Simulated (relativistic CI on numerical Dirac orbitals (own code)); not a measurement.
# Fm⁸⁰⁺: computed level list

These numbers are calculated, not measured: Dirac-Coulomb-Breit CI, separate exchange-only KLI orbitals for each configuration, model QED, unscaled Slater integrals (own radial code, finite nucleus).

Configurations in the expansion (outside the closed core [Ne]): 3s2 3p6 3d2, 3s2 3p5 3d3, 3s 3p6 3d3, 3s2 3p6 3d 4s, 3s2 3p6 3d 4p, 3s2 3p6 3d 4d, 3s2 3p5 3d2 4s, 3s2 3p6 3d 4f, 3s2 3p5 3d2 4p, 3s2 3p6 4s2, 3s2 3p5 3d2 4d, 3s2 3p6 4s 4p, 3s 3p6 3d2 4s, 3s2 3p6 3d 5s, 3s2 3p6 3d 5p, 3s 3p6 3d2 4p, 3s2 3p6 4p 4d, 3s2 3p6 3d 5d, 3s2 3p6 3d 5f, 3s2 3p6 3d 5g, 3s 3p6 3d 4s 4p, 3p6 3d4, 3p5 3d5, 3p5 3d4 4s, 3s2 3p6 4s 4d, 3s2 3p5 4s2 4d, 3p6 3d3 4s, 3p5 3d3 4s2, 3s2 3p6 4p2, 3s2 3p5 4s 4p2, 3s 3p6 3d 4s2, 3s 3p6 4s2 4p, 3s 3p6 4s2 4d. Double excitations out of closed p, d and f shells are left out; levels of such configurations are missing from the list, as are those of other unlisted configurations, and high levels can miss mixing partners. These lack a partner that the ground configuration has and come out too high: 3s2 3p5 3d2 4p, 3s2 3p5 3d2 4d.

The lowest level is 3s2 3p6 3d2 3F_2, with 69 % of that term; Hund's rules for 3s2 3p6 3d2 give 3F with J = 2, in agreement.

```
No.  Configuration  Term  J   E (eV)    %  Landé g         jj configuration (%)
  1    3s2 3p6 3d2    3F  2    0.000   69    0.763                3d3/2^2 (100)
  2    3s2 3p6 3d2    3P  0   37.788   64                         3d3/2^2 (100)
  3    3s2 3p6 3d2    3F  3  302.189  100    1.059            3d3/2 3d5/2 (100)
  4    3s2 3p6 3d2    3P  2  317.728   50    1.147            3d3/2 3d5/2 (100)
  5    3s2 3p6 3d2    1G  4  322.246   77    1.033            3d3/2 3d5/2 (100)
  6    3s2 3p6 3d2    3P  1  326.653  100    1.478            3d3/2 3d5/2 (100)
  7    3s2 3p5 3d3   3D°  2  410.644   28    1.056         3p3/2^3 3d3/2^3 (99)
  8    3s2 3p5 3d3   3P°  1  421.683   24    1.025         3p3/2^3 3d3/2^3 (99)
  9    3s2 3p5 3d3   3F°  3  424.843   26    1.040        3p3/2^3 3d3/2^3 (100)
 10    3s2 3p5 3d3   3P°  0  425.134   52                 3p3/2^3 3d3/2^3 (100)
 11    3s2 3p6 3d2    3F  4  615.883   77    1.168                3d5/2^2 (100)
 12    3s2 3p6 3d2    1D  2  630.123   48    1.183                3d5/2^2 (100)
 13    3s2 3p6 3d2    1S  0  666.518   64                         3d5/2^2 (100)
 14    3s2 3p5 3d3   5F°  3  698.020   38    1.236  3p3/2^3 3d3/2^2 3d5/2 (100)
 15    3s2 3p5 3d3   5G°  4  705.918   33    1.164  3p3/2^3 3d3/2^2 3d5/2 (100)
 16    3s2 3p5 3d3   3P°  2  708.935   22    1.364  3p3/2^3 3d3/2^2 3d5/2 (100)
 17    3s2 3p5 3d3   3H°  6  714.925   41    1.082  3p3/2^3 3d3/2^2 3d5/2 (100)
 18    3s2 3p5 3d3   5D°  2  715.245   39    1.198   3p3/2^3 3d3/2^2 3d5/2 (99)
 19    3s2 3p5 3d3   5D°  1  716.451   39    0.982  3p3/2^3 3d3/2^2 3d5/2 (100)
 20    3s2 3p5 3d3   3G°  5  716.667   34    1.114   3p3/2^3 3d3/2^2 3d5/2 (99)
 21    3s2 3p5 3d3   3G°  3  719.543   42    1.038  3p3/2^3 3d3/2^2 3d5/2 (100)
 22    3s2 3p5 3d3   3F°  4  719.884   26    1.031  3p3/2^3 3d3/2^2 3d5/2 (100)
 23    3s2 3p5 3d3   5D°  0  720.021   41            3p3/2^3 3d3/2^2 3d5/2 (99)
 24    3s2 3p5 3d3   3G°  4  728.922   37    1.073  3p3/2^3 3d3/2^2 3d5/2 (100)
 25    3s2 3p5 3d3   3D°  2  732.664   34    1.193  3p3/2^3 3d3/2^2 3d5/2 (100)
 26    3s2 3p5 3d3   3S°  1  734.458   32    1.618  3p3/2^3 3d3/2^2 3d5/2 (100)
 27    3s2 3p5 3d3   3G°  3  735.552   27    1.103   3p3/2^3 3d3/2^2 3d5/2 (99)
 28    3s2 3p5 3d3   1H°  5  739.687   33    1.046  3p3/2^3 3d3/2^2 3d5/2 (100)
 29    3s2 3p5 3d3   3F°  4  761.670   47    1.191   3p3/2^3 3d3/2^2 3d5/2 (99)
 30    3s2 3p5 3d3   3P°  2  768.041   27    1.143   3p3/2^3 3d3/2^2 3d5/2 (99)
```

Energies count from the lowest computed level; ° marks odd parity. Filled j subshells are mostly left out of the jj labels.

The mean weight of the leading LS term, summed over parents, in these 30 levels is 46 %, and that of the leading jj configuration (from the same eigenvectors) 100 %, so jj coupling describes them better and the LS labels are nominal.

At this charge energies of transitions that change n are usually good to better than 1 %, and those within a shell (Δn = 0) to a few per cent.

LS names give the leading component of a level, which can be under half, so a name can repeat, a term be missing and a line seem to break the LS rules.

Run time: the calculation behind this needed 3.5 s on one thread of Intel Xeon Platinum 8488C (Sapphire Rapids). The host was shared with other jobs, which can slow a run.
